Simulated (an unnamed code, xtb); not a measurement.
C2H4CuFSi: where a starting geometry ends

The starting geometry of this gas-phase singlet has its atoms placed at random.

```yaml
atoms:
  - { symbol: C, position_ang: [0.3861, 1.0057, 1.5266] }
  - { symbol: C, position_ang: [1.1300, 0.6013, 0.4723] }
  - { symbol: Cu, position_ang: [-0.1266, -0.0486, -1.7515] }
  - { symbol: F, position_ang: [-1.3541, 0.8221, 0.7701] }
  - { symbol: Si, position_ang: [-2.2186, -0.0866, -0.5887] }
  - { symbol: H, position_ang: [-0.5353, 1.0178, 0.0287] }
  - { symbol: H, position_ang: [-0.3373, 0.2920, 2.4509] }
  - { symbol: H, position_ang: [-0.1681, -0.5676, -0.1685] }
  - { symbol: H, position_ang: [0.7065, 1.7863, 0.0055] }
```

**Question.** Guess where an optimisation with r2SCAN-D4/def2-SVP ends from this start.

**Answer.** It ends as a structure given below by its coordinates. Distances that change by over a tenth: Cu3–H6 (2.12 → 3.04 Å), F4–Si5 (1.85 → 1.63 Å), F4–H6 (1.12 → 4.95 Å). Contacts that open: Cu3–H8 (1.67 → 3.33 Å). Contacts that close: C1–H6 (1.76 → 1.10 Å), C1–H7 (1.37 → 1.10 Å), C2–Cu3 (2.64 → 1.89 Å), C2–H9 (1.34 → 1.10 Å), Si5–H8 (2.15 → 1.51 Å).

The energy falls by 10.86 eV over 51 steps:

| step | E − E(last) (eV) |
| --- | --- |
| 1 | 10.861 |
| 7 | 4.116 |
| 12 | 3.598 |
| 18 | 3.571 |
| 23 | 3.445 |
| 29 | 0.178 |
| 34 | 0.084 |
| 40 | 0.011 |
| 45 | 0.000 |
| 51 | 0.000 |

Final geometry (Å):

```xyz
9

C     0.7980    1.6937    1.7050
C     0.9588    1.0843    0.5160
Cu   -0.4744    0.7962   -0.6830
F    -3.3918   -0.8213   -0.4059
Si   -2.0180   -0.6224   -1.2639
H    -0.1842    2.0056    2.0858
H     1.6449    1.9212    2.3719
H    -1.8361   -2.0122   -1.8315
H     1.9854    0.7772    0.2509
```

From the same start GFN2-xTB ends elsewhere, in pieces: CuHSi + C2H2 + FH.

From so rough a start the end depends on the optimiser's path, so another program may land elsewhere. The end wasn't checked by frequencies. Run with the unnamed code, 120 s on 2 threads of Intel(R) Xeon(R) 6975P-C (Granite Rapids), on a shared host.
